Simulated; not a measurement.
Spin polarisation of the 5f5 shell in Pu3+. Start: [Rn] 5f(up 2.5, down 2.5); electrons of 5f are moved from spin down to spin up, other shells keep equal spins. All-electron calculation, scalar-relativistic Kohn-Sham, SCAN, spin-polarised, spherical densities, finite nucleus; meta-GGA in the generalised Kohn-Sham scheme; Fermi nuclear charge, rms radius of each element as measured or else 0.836 A^(1/3) + 0.57 fm. Program: a radial shooting solver on a logarithmic mesh with Libxc functionals.

moment (Bohr magnetons)  E - E(0) (eV)  e(5f up) (eV)  e(5f down) (eV)  6p down minus up (eV)
0                                0.000        -28.159          -28.159                  0.000
1                               -0.178        -28.490          -27.776                  0.126
2                               -0.716        -28.775          -27.343                  0.307
3                               -1.614        -29.026          -26.866                  0.573
4                               -2.877        -29.252          -26.357                  0.924

At moment 4 the spin-polarisation energy is -2.877 eV and the 5f exchange splitting 2.895 eV, that is 0.724 eV per Bohr magneton; E = -I m^2/4 would give I = 0.719 eV.

Cost: 6 timed runs behind this took 0.29 to 0.35 s of wall time each (median 0.32 s), on one thread (processor not recorded).
